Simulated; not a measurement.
Series SiXY, Y = fluoro, computed as singlets and as triplets. All species are isolated molecules in the gas phase. One relaxed conformer stands for each flexible species; it need not be the lowest. Strings in code marks are SMILES.

Quantity: adiabatic spin-state energy, in kcal/mol.

Starting species: `F[Si]F` (neutral, multiplicity 1). Species formed or compared: `F[Si]F`: multiplicity 3 minus multiplicity 1 (neutral, multiplicity 3), with this geometry (Å):

```xyz
3

F     -1.3371    -0.2923     0.0000
Si    -0.0005     0.5825     0.0000
F      1.3376    -0.2902     0.0000
```

Question: Give the adiabatic spin-state energy at the level PBE/cc-pVTZ // PBE0-D3(BJ)/def2-TZVP.

Answer: 70.0 kcal/mol.
